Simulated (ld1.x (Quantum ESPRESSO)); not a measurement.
Pseudopotential generation for hafnium (Hf): ultrasoft, PBEsol, scalar-relativistic.

* Element: hafnium
* Generator: ld1.x (Quantum ESPRESSO) 7.5
* Type: ultrasoft
* Functional: PBEsol
* Relativity: scalar-relativistic
* Frozen core: [Xe] 4f14
* Valence charge: 4
* Reference configuration: 5d2 6s2 6p0
* Partial waves: 6s (bound): rcut 2.50, rcutus 3.15 bohr; 6s channel at 3.5 Ry: rcut 2.50, rcutus 3.15 bohr; 6p (bound, empty): rcut 3.50, rcutus 4.05 bohr; 6p channel at 1.4 Ry: rcut 3.50, rcutus 4.05 bohr; 5d (bound): rcut 1.40, rcutus 1.65 bohr; 5d channel at 3.4 Ry: rcut 1.40, rcutus 1.65 bohr
* Local potential: all-electron potential smoothed inside 1.30 bohr (lloc = -1)
* Core correction: Bessel-smoothed model core inside 1.15 bohr
* Augmentation charge: built from norm-conserving waves at rcut, not smoothed further

What the tests gave:

```
Largest excitation error                  : -268 meV (all-electron minus pseudo) for 5d1 6s0 6p0, out of 7 test configurations
Lowest eigenvalue of the overlap operator : -0.47 (p channel); it is negative, so in a basis up to 400 Ry S is not positive definite and the file is unfit for use
```

The ghost test of this file was not conclusive. Its overlap operator is not positive definite in a basis up to 400 Ry (lowest eigenvalue s -0.31, p -0.47), so the file is unfit for use: the generalised eigenproblem breaks down once the basis is large enough, and its test numbers describe a broken file.

Generation and tests took about 2.4 s on one core of a shared server CPU.
